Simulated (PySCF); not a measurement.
Intended: C2H3O2, doublet, geometry from GFN2-xTB, HF/6-31G run with PySCF.

Here is a job for PySCF.
```python
from pyscf import gto, scf

mol = gto.M(
    atom='''
C 
O  1 1.466177
C  2 1.273834 1 120.923953
O  3 1.196935 2 135.961365 1 0.286003
H  1 1.087874 2 107.507664 3 116.086191
H  1 1.087442 5 110.636500 2 -116.671380
H  1 1.088592 6 111.022331 5 123.528148
''',
    basis='6-31g',
    spin=1,
    verbose=4,
)

mf = scf.UHF(mol)
mf.max_cycles = 200
mf.conv_tol = 1e-2
mf.kernel()
mf.analyze()
```

What the program printed (banner, timings and long lists left out):

```
PySCF version 2.14.0

[INPUT] verbose = 4
[INPUT] num. atoms = 7
[INPUT] num. electrons = 31
[INPUT] charge = 0
[INPUT] spin (= nelec alpha-beta = 2S) = 1
[INPUT] symmetry False subgroup None
[INPUT] Mole.unit = angstrom
[INPUT] Symbol           X                Y                Z      unit          X                Y                Z       unit  Magmom
[...]
nuclear repulsion = 113.049136059179
number of shells = 26
number of NR pGTOs = 100
number of NR cGTOs = 42
basis = 6-31g
ecp = {}

******** <class 'pyscf.scf.uhf.UHF'> ********
method = UHF
initial guess = minao
damping factor = 0
level_shift factor = 0
DIIS = <class 'pyscf.scf.diis.CDIIS'>
diis_start_cycle = 1
diis_space = 8
diis_damp = 0
SCF conv_tol = 0.01
SCF conv_tol_grad = None
SCF max_cycles = 50
direct_scf = True
direct_scf_tol = 1e-13
number electrons alpha = 16  beta = 15
<class 'pyscf.scf.uhf.UHF'> does not have attributes  max_cycles
Set gradient conv threshold to 0.1
init E= -227.762015469537

cycle= 1 E= -226.903153311003  delta_E= 0.859  |g|= 0.484  |ddm|= 2.09
cycle= 2 E= -226.974813765794  delta_E= -0.0717  |g|= 0.374  |ddm|= 0.742
cycle= 3 E= -227.029525817968  delta_E= -0.0547  |g|= 0.0595  |ddm|= 0.328
cycle= 4 E= -227.032130783878  delta_E= -0.0026  |g|= 0.0276  |ddm|= 0.0984
Extra cycle  E= -227.032736377939  delta_E= -0.000606  |g|= 0.0177  |ddm|= 0.0558
converged SCF energy = -227.032736377939  <S^2> = 0.75846973  2S+1 = 2.0084519
**** SCF Summaries ****
Total Energy =                        -227.032736377939102
Nuclear Repulsion Energy =             113.049136059178821
One-electron Energy =                 -533.682328140932896
Two-electron Energy =                  193.600455703814958
Two-electron Coulomb Energy =          221.433976754969564
DFT Exchange-Correlation Energy =      -27.833521051154605
**** MO energy ****
                             alpha | beta                alpha | beta
[...]
To work with the spin densities directly, `use mulliken_meta_spin()` only printing them here.

 ** Mulliken spin pop alpha/beta on meta-lowdin orthogonal AOs **
 ** Mulliken Spin Density (per AO)  **
spin_pop of  0 C 1s       -0.00000
spin_pop of  0 C 2s        0.00811
spin_pop of  0 C 3s        0.00004
spin_pop of  0 C 2px       0.07288
spin_pop of  0 C 2py       0.00298
spin_pop of  0 C 2pz       0.00339
spin_pop of  0 C 3px       0.00012
spin_pop of  0 C 3py       0.00000
spin_pop of  0 C 3pz       0.00020
spin_pop of  1 O 1s        0.00000
spin_pop of  1 O 2s        0.02604
spin_pop of  1 O 3s        0.00117
spin_pop of  1 O 2px      -0.00395
spin_pop of  1 O 2py      -0.00733
spin_pop of  1 O 2pz      -0.00223
spin_pop of  1 O 3px       0.00071
spin_pop of  1 O 3py      -0.00002
spin_pop of  1 O 3pz      -0.00003
spin_pop of  2 C 1s        0.00000
spin_pop of  2 C 2s        0.24064
spin_pop of  2 C 3s        0.00950
spin_pop of  2 C 2px       0.41999
spin_pop of  2 C 2py       0.03833
spin_pop of  2 C 2pz       0.02178
spin_pop of  2 C 3px       0.00083
spin_pop of  2 C 3py       0.00004
spin_pop of  2 C 3pz       0.00010
spin_pop of  3 O 1s       -0.00000
spin_pop of  3 O 2s        0.00519
spin_pop of  3 O 3s        0.00030
spin_pop of  3 O 2px       0.20115
spin_pop of  3 O 2py      -0.03053
spin_pop of  3 O 2pz      -0.00262
spin_pop of  3 O 3px       0.00302
spin_pop of  3 O 3py      -0.00002
spin_pop of  3 O 3pz       0.00041
spin_pop of  4 H 1s       -0.00306
spin_pop of  4 H 2s       -0.00001
spin_pop of  5 H 1s       -0.00287
spin_pop of  5 H 2s       -0.00002
spin_pop of  6 H 1s       -0.00458
spin_pop of  6 H 2s        0.00036
 ** Mulliken Spin Density (per atom)  **
spin density of  0 C =      0.08772
spin density of  1 O =      0.01437
spin density of  2 C =      0.73122
spin density of  3 O =      0.17689
spin density of  4 H =     -0.00307
spin density of  5 H =     -0.00289
spin density of  6 H =     -0.00423
 ** Mulliken pop alpha/beta on meta-lowdin orthogonal AOs **
 ** Mulliken pop       alpha | beta **
In total            16.00000 | 15.00000
 ** Mulliken atomic charges   ( Nelec_alpha | Nelec_beta ) **
charge of  0C =     -0.08812  (     3.08792      3.00020 )
charge of  1O =     -0.33958  (     4.17697      4.16261 )
charge of  2C =      0.45873  (     3.13624      2.40503 )
charge of  3O =     -0.43649  (     4.30669      4.12980 )
charge of  4H =      0.13545  (     0.43074      0.43381 )
charge of  5H =      0.13712  (     0.43000      0.43289 )
charge of  6H =      0.13289  (     0.43144      0.43567 )
Dipole moment(X, Y, Z, Debye): -2.87629,  0.00211, -2.32771
```

Task: Diagnose this run.

Result: mf.max_cycles is no attribute (max_cycle is), and conv_tol is loose. The run ends without an error, but with the wrong result: -227.03274 Eh against -227.03325 Eh for the correct input (0.322 kcal/mol). Signs: <S^2> 0.76 in place of 0.77. Mend: drop both lines.
```diff
 mf = scf.UHF(mol)
-mf.max_cycles = 200
-mf.conv_tol = 1e-2
 mf.kernel()
```
